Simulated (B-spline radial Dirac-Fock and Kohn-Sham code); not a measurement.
# Atomic SCF run for Ra⁷⁺

ΔSCF core binding energies without Breit or QED terms, calculated with a radial finite-basis atomic code. Keys: rel is the Hamiltonian (dirac, or spin-free x2c and nr, where L3 and M5 stand for the whole 2p and 3d shells), method is hf or an exchange,correlation pair (spin-unpolarised, also for the hole states), nuc the nuclear model, radius_factor scales its radius, rmax is the box in bohr, h the logarithmic mesh step, order the B-spline order, points the quadrature points per cell, c_factor scales the speed of light, and damp, ndamp, maxit and tol steer the iteration. The run stops when the commutator error falls below 10·tol·max(1, Z/10), or the numerical noise floor, and the energy has settled to about 1e-8 Ha; the virial ratio is −V/T.

Input (task.json):

```json
{"items": [{"Z": 88, "q": 7, "cfg": [[1, 0, 2], [2, 0, 2], [2, 1, 6], [3, 0, 2], [3, 1, 6], [3, 2, 10], [4, 0, 2], [4, 1, 6], [4, 2, 10], [4, 3, 14], [5, 0, 2], [5, 1, 6], [5, 2, 10], [6, 0, 2], [6, 1, 1]], "A": 226, "rrms": 5.7211, "do": "settings", "holes": ["K", "L3", "M5"],
  "settings": [{"rel": "dirac", "method": "hf", "nuc": "fermi", "radius_factor": 1.0, "rmax": 3.0, "h": 0.3, "order": 8, "points": 10, "c_factor": 1.0, "maxit": 51, "damp": 0.5, "ndamp": 3, "tol": 1e-08}]}]}
```

Command: `python xray2_run.py task.json out`

Ground-state iterations:

```
iter   energy (Ha)        error
   1   -25007.01640419  2.92e+00
   2   -25015.88032249  3.21e-01
   3   -25016.89168628  1.04e-01
   4   -25016.96763289  3.81e-02
   5   -25016.97863778  8.55e-03
   6   -25016.97930138  2.79e-03
   7   -25016.97936815  2.22e-04
   8   -25016.97936869  2.86e-05
   9   -25016.97936869  1.22e-06
  10   -25016.97936869  5.50e-08
```

The ground state converged in 10 iterations, with total energy -25016.97937 Ha, virial ratio 1.83604 and highest orbital energy -84.16 eV. ΔSCF binding energies: K (1s) 104631.0 eV, L3 (2p3/2) 15585.5 eV, M5 (3d5/2) 3202.9 eV.

Question: One setting is unsound. Which, and why?

Answer: rmax squeezes the outer orbitals. With the default settings (Dirac Hartree-Fock): The ground state converged in 10 iterations, with total energy -25017.20085 Ha, virial ratio 1.83611 and highest orbital energy -88.50 eV. ΔSCF binding energies: K (1s) 104633.0 eV, L3 (2p3/2) 15587.4 eV, M5 (3d5/2) 3204.7 eV.
